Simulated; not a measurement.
Reactions of `[OH][GeH2][SiH2][SiH3]`.

Gas-phase electronic energies from the program, PBE0-D4/def2-TZVP geometries. CCSD(T)/CBS adds triple-zeta CCSD(T) − MP2 to the extrapolated MP2 energy (def2 sets, frozen cores). This one scheme is used for every species. Double bonds are as drawn, so ΔE can hold a change between cis and trans. For Br, Ge, Se outer-core shells are correlated without core-valence functions, which leaves a few kJ/mol of doubt a bond. Scalar relativity is left out up to krypton. One conformer a species, not always the lowest.

```
                                                                                           reaction  CCSD/CBS(def2) (kJ/mol)  CCSD(T)/CBS(def2) (kJ/mol)
                               `[OH][GeH2][SiH2][SiH3]` + CH₃OH → `C[O][GeH2][OH]` + `[SiH3][SiH3]`                      -23                         -21
                `[OH][GeH2][SiH2][SiH3]` + `OB1N[SiH2]1` → `[SiH3]OB1N[SiH2]1` + `[OH][GeH2][SiH3]`                      -92                         -88
                        `[OH][GeH2][SiH2][SiH3]` + `C/C=N/C` → `C/N=C\[SiH3]` + `C[SiH2][GeH2][OH]`                       11                          11
`[OH][GeH2][SiH2][SiH3]` + `C=C[SiH](O)S[SiH2]O` → `C=C[SiH](O)[GeH2][OH]` + `O[SiH2]S[SiH2][SiH3]`                       27                          28
            `[OH][GeH2][SiH2][SiH3]` + `C[Si](O)(O)Br` → `C[Si](O)(Br)O[SiH3]` + `[OH][GeH2][SiH3]`                     -101                         -97
     `[OH][GeH2][SiH2][SiH3]` + `[SiH3][SiH2][GeH3]` → `[SiH3][SiH2][GeH2][GeH2][SiH2][SiH3]` + H₂O                      -36                         -40
                           `[OH][GeH2][SiH2][SiH3]` + `B[SeH]` → `B[Se][SiH2][SiH3]` + `[OH][GeH3]`                      -40                         -40
                `[OH][GeH2][SiH2][SiH3]` + `C[SiH](O)O` → `C[SiH](O)[O][GeH2][OH]` + `[SiH3][SiH3]`                      -48                         -47
                                `[OH][GeH2][SiH2][SiH3]` + `CSS` → `CSS[SiH2][SiH3]` + `[OH][GeH3]`                      -40                         -41
                `[OH][GeH2][SiH2][SiH3]` + `CO[SiH](O)F` → `CO[SiH](F)O[SiH3]` + `[OH][GeH2][SiH3]`                     -100                         -95
```

Largest T1 diagnostic: 0.014, for `B[Se][SiH2][SiH3]`.

Wall-clock times of runs on species here (3 to 20 atoms): PBE0-D4/def2-TZVP relaxation (27 runs), 0.8 s to 4 min each on 2 to 6 threads, plus one NVIDIA H100 GPU for 7 of the runs; PBE0-D4/def2-TZVP vibrational analysis (18 runs), 0.8 s to 5.6 min each on 2 to 4 threads, plus one NVIDIA H100 GPU for one of the runs. They ran on various AMD EPYC, Arm Neoverse and Intel Xeon processors (where recorded). Some hosts and some GPUs were shared with other jobs. The program was a development build.
